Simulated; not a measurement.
The same path of C$_{2}$H$_{4}$B$_{2}$ (8 atoms, charge 0, multiplicity 1) was run twice with different band settings. Lost on the way: B4–H8. Made: B3–H8.

Method: RKS B3LYP-D4/def2-SVP.

Relaxed end points:

```xyz
8
Properties=species:S:1:pos:R:3
C -0.237 1.002 -0.368
C 0.613 -0.102 0.122
B 1.595 -0.962 0.552
B 0.225 -1.623 0.572
H -0.793 0.713 -1.275
H -0.975 1.310 0.392
H 0.377 1.882 -0.616
H -0.807 -2.221 0.620
```

```xyz
8
Properties=species:S:1:pos:R:3
C -0.332 0.971 -0.367
C -0.460 -0.418 0.113
B 0.678 -1.488 0.575
B -0.833 -1.674 0.529
H -0.767 1.075 -1.375
H -0.872 1.664 0.300
H 0.719 1.298 -0.417
H 1.867 -1.428 0.643
```

Common settings: movable images 5; climbing image yes; spring 5.0 eV/Å²; optimiser quadratic models (default); start path through a guess of the saddle point; end points relaxed.

| run | force threshold | iteration limit |
| --- | --- | --- |
| 1 | 0.05 eV/Å | 53 |
| 2 | 0.2 eV/Å | 60 |

**Question.** What does each run give, and how far can it be trusted?

**Answer.** Run 1: converged after 19 iterations, highest image 2.874 eV above the first end. Neighbouring images differ by up to 1.9 eV, so the band resolves the path poorly. A vibrational analysis at the climbing image gives 2 clearly imaginary modes (1047i, 132i cm⁻¹): a point of higher order. A lower path may pass nearby, or the ends, which weren't checked, may share the extra mode.
Run 2: converged after 18 iterations, highest image 2.874 eV above the first end. The threshold of 0.2 eV/Å is loose, so the images may lie well off the minimum-energy path. Neighbouring images differ by up to 1.9 eV, so the band resolves the path poorly. Another band between the same ends (5 images) ends at a top of the same energy, where a vibrational analysis finds 2 clearly imaginary modes.
The orbitals stay closed-shell, which can raise the energy where a bond breaks towards radicals; this wasn't checked here.

Wall times: B3LYP-D4/def2-SVP relaxation (2 runs, 8 atoms), 38 to 80 s each; B3LYP-D4/def2-SVP vibrational analysis, 2.2 min; B3LYP-D4/def2-SVP path search (2 runs, 8 atoms), 5.1 to 6.6 min each. They ran on one thread of AMD EPYC (Zen 3). Launch command: `dft run input.yaml --threads 1 --pin off --max-ram 2048MiB --backend cpu --events-out ev --progress --plain --runs-dir out`. Each time covers all that its run computed. The hosts were shared, so the times are rough. The program was a development build.
